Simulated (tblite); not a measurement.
A geometry optimisation, step by step.

Compound: C₅H₉OS (doublet state).
Numbering: `[CH3:1][O:2]/[CH:3]=[CH:4]\[CH2:5][CH2:6][S:7]` (hydrogens: H8, H9, H10 on C1; H11 on C3; H12 on C4; H13, H14 on C5; H15, H16 on C6)
Bond orders are those of one Lewis drawing.

Computed with GFN2-xTB (tblite), gas phase: L-BFGS steps from a force-field or distance-geometry start until the largest atomic force falls under 0.01 eV/Å. 7 of its 74 geometries are shown.

Step 0: E = -612.8085 eV, largest atomic force 2.355 eV/Å
```
atom  x, y, z in Å  |  force x, y, z in eV/Å
C1      2.690    0.667    0.575   -0.171  -0.498   0.074
O2      1.278    0.449    0.445    1.125  -0.396  -0.214
C3      0.915   -0.586   -0.404   -0.755   0.610   0.703
C4     -0.362   -0.977   -0.327    0.926  -0.166  -0.356
C5     -1.232   -0.317    0.676   -1.299  -1.754   0.884
C6     -2.419    0.348   -0.002    0.409   0.838  -0.937
S7     -3.474    1.165    1.171   -0.189   0.211   0.122
H8      2.918    1.504    1.279   -0.597  -0.492  -0.752
H9      3.184   -0.243    1.011   -0.312   0.597  -0.524
H10     3.035    0.870   -0.451    0.512   0.058   0.477
H11     1.600   -1.027   -1.108    0.405   0.207   0.147
H12    -0.709   -1.793   -0.974   -0.049   0.598   0.459
H13    -1.690   -1.140    1.299    0.416   0.575  -0.206
H14    -0.688    0.342    1.367   -0.180  -0.082  -0.572
H15    -2.011    1.100   -0.729   -0.485  -0.323   0.513
H16    -3.041   -0.355   -0.573    0.243   0.017   0.182
```

Step 12: E = -613.1434 eV, largest atomic force 0.159 eV/Å
```
atom  x, y, z in Å  |  force x, y, z in eV/Å
C1      2.727    0.642    0.539   -0.001  -0.012  -0.006
O2      1.341    0.449    0.441   -0.070   0.044   0.076
C3      0.908   -0.557   -0.363    0.018   0.043  -0.002
C4     -0.348   -0.988   -0.292   -0.010   0.027   0.012
C5     -1.302   -0.393    0.693   -0.071  -0.065   0.052
C6     -2.440    0.345   -0.014   -0.006   0.074  -0.039
S7     -3.502    1.199    1.155   -0.030  -0.029  -0.012
H8      2.857    1.486    1.211    0.075   0.060   0.018
H9      3.224   -0.235    0.955    0.051  -0.101   0.069
H10     3.172    0.870   -0.431    0.047   0.054  -0.142
H11     1.638   -0.962   -1.052    0.010  -0.080  -0.058
H12    -0.705   -1.752   -0.966    0.044   0.046   0.064
H13    -1.733   -1.166    1.333   -0.013  -0.075  -0.021
H14    -0.755    0.310    1.322   -0.043  -0.009   0.004
H15    -2.030    1.104   -0.682   -0.005   0.023  -0.042
H16    -3.060   -0.342   -0.593    0.005   0.000   0.026
```

Step 24: E = -613.1633 eV, largest atomic force 0.088 eV/Å
```
atom  x, y, z in Å  |  force x, y, z in eV/Å
C1      2.780    0.641    0.514    0.032   0.010  -0.002
O2      1.383    0.480    0.468    0.052  -0.033  -0.015
C3      0.914   -0.522   -0.321   -0.002   0.009  -0.029
C4     -0.343   -0.951   -0.254    0.006   0.008   0.003
C5     -1.347   -0.406    0.706   -0.002  -0.001   0.005
C6     -2.464    0.348   -0.024   -0.002  -0.009  -0.004
S7     -3.559    1.185    1.126   -0.016  -0.007  -0.006
H8      2.961    1.494    1.167    0.014  -0.008   0.001
H9      3.272   -0.245    0.931   -0.031   0.019  -0.009
H10     3.206    0.851   -0.474   -0.083  -0.030  -0.004
H11     1.617   -0.958   -1.025    0.047   0.032   0.034
H12    -0.666   -1.727   -0.928   -0.007   0.004  -0.022
H13    -1.794   -1.227    1.271   -0.040  -0.008   0.063
H14    -0.850    0.273    1.399    0.005  -0.004   0.002
H15    -2.043    1.108   -0.682    0.019   0.031   0.002
H16    -3.074   -0.335   -0.617    0.007  -0.012  -0.019
```

Step 36: E = -613.1688 eV, largest atomic force 0.036 eV/Å
```
atom  x, y, z in Å  |  force x, y, z in eV/Å
C1      2.786    0.636    0.503    0.018   0.004   0.001
O2      1.388    0.473    0.513    0.019  -0.027  -0.014
C3      0.913   -0.511   -0.294   -0.010  -0.003  -0.016
C4     -0.342   -0.946   -0.238   -0.010   0.017  -0.005
C5     -1.358   -0.411    0.718    0.010   0.002  -0.010
C6     -2.461    0.348   -0.031    0.009  -0.010   0.018
S7     -3.597    1.156    1.102   -0.001  -0.010  -0.016
H8      3.005    1.496    1.133   -0.017   0.011   0.013
H9      3.285   -0.249    0.912    0.025   0.005   0.004
H10     3.161    0.824   -0.508   -0.009  -0.001  -0.004
H11     1.625   -0.930   -0.999   -0.015  -0.004   0.006
H12    -0.658   -1.704   -0.938   -0.017   0.002   0.026
H13    -1.816   -1.229    1.280    0.003   0.016  -0.004
H14    -0.865    0.266    1.418   -0.019  -0.012  -0.007
H15    -2.025    1.122   -0.664   -0.012  -0.002   0.018
H16    -3.049   -0.333   -0.651    0.024   0.013  -0.009
```

Step 49: E = -613.1720 eV, largest atomic force 0.030 eV/Å
```
atom  x, y, z in Å  |  force x, y, z in eV/Å
C1      2.799    0.632    0.494    0.002  -0.001  -0.002
O2      1.408    0.431    0.548    0.003   0.024   0.009
C3      0.913   -0.526   -0.279    0.013   0.014   0.011
C4     -0.349   -0.941   -0.223    0.013   0.005  -0.019
C5     -1.365   -0.405    0.732    0.006  -0.003  -0.002
C6     -2.455    0.354   -0.033   -0.003   0.004  -0.001
S7     -3.655    1.107    1.069   -0.010  -0.006   0.011
H8      3.010    1.507    1.108   -0.013  -0.005  -0.002
H9      3.340   -0.230    0.898   -0.005  -0.003  -0.009
H10     3.138    0.819   -0.531    0.002   0.003  -0.001
H11     1.612   -0.938   -0.999   -0.004  -0.028   0.010
H12    -0.680   -1.685   -0.929   -0.003  -0.014  -0.008
H13    -1.828   -1.224    1.287   -0.019   0.002   0.006
H14    -0.882    0.270    1.438    0.016   0.002   0.003
H15    -2.012    1.156   -0.625    0.001   0.007   0.002
H16    -2.999   -0.319   -0.698    0.001   0.000  -0.007
```

Step 61: E = -613.1735 eV, largest atomic force 0.038 eV/Å
```
atom  x, y, z in Å  |  force x, y, z in eV/Å
C1      2.800    0.636    0.483    0.000   0.001   0.002
O2      1.411    0.424    0.551    0.008  -0.015  -0.009
C3      0.915   -0.542   -0.265    0.007   0.001  -0.009
C4     -0.352   -0.944   -0.219    0.021   0.007   0.000
C5     -1.368   -0.397    0.731    0.037  -0.005  -0.006
C6     -2.453    0.368   -0.034    0.013  -0.017   0.003
S7     -3.692    1.058    1.065   -0.020   0.007   0.015
H8      3.010    1.508    1.101   -0.007   0.000  -0.011
H9      3.354   -0.224    0.876   -0.015  -0.007  -0.014
H10     3.127    0.831   -0.545   -0.010   0.001   0.021
H11     1.618   -0.978   -0.968   -0.013   0.012   0.008
H12    -0.683   -1.692   -0.922    0.007  -0.006   0.022
H13    -1.838   -1.213    1.285   -0.011   0.002   0.000
H14    -0.878    0.272    1.438   -0.007   0.003   0.004
H15    -2.013    1.198   -0.589    0.010   0.014  -0.007
H16    -2.966   -0.295   -0.732   -0.021   0.001  -0.018
```

Step 73: E = -613.1740 eV, largest atomic force 0.010 eV/Å
```
atom  x, y, z in Å  |  force x, y, z in eV/Å
C1      2.799    0.637    0.478   -0.001   0.001   0.003
O2      1.410    0.427    0.549   -0.006   0.005   0.002
C3      0.917   -0.545   -0.261   -0.001   0.002  -0.003
C4     -0.349   -0.948   -0.214   -0.002  -0.008   0.005
C5     -1.367   -0.396    0.729   -0.006  -0.002   0.003
C6     -2.450    0.374   -0.036    0.001   0.000  -0.004
S7     -3.702    1.040    1.066    0.001   0.007  -0.003
H8      3.010    1.504    1.102    0.004   0.008   0.002
H9      3.352   -0.227    0.862   -0.003  -0.008  -0.003
H10     3.122    0.840   -0.548    0.003   0.007  -0.003
H11     1.621   -0.984   -0.960    0.002  -0.006  -0.006
H12    -0.675   -1.709   -0.906   -0.005   0.002   0.000
H13    -1.845   -1.210    1.282    0.003   0.001  -0.001
H14    -0.880    0.273    1.438    0.001  -0.004   0.002
H15    -2.011    1.213   -0.577    0.002  -0.001   0.007
H16    -2.959   -0.280   -0.747    0.006  -0.005  -0.003
```

**Question.** Summarise the path.

**Answer.** The energy falls by 8.43 kcal/mol from step 0 to step 73; nine tenths of that is first reached at step 10. It falls at every step. The largest force goes from 2.355 to 0.010 eV/Å. Among the bonds C5–H13 changes most, from 1.130 to 1.093 Å; the atoms move by 0.176 Å rms after alignment.

The cost below is that of the whole relaxation. Time: 0.37 s. Hardware: an Arm Neoverse V2 with one thread, no GPU, shared host.
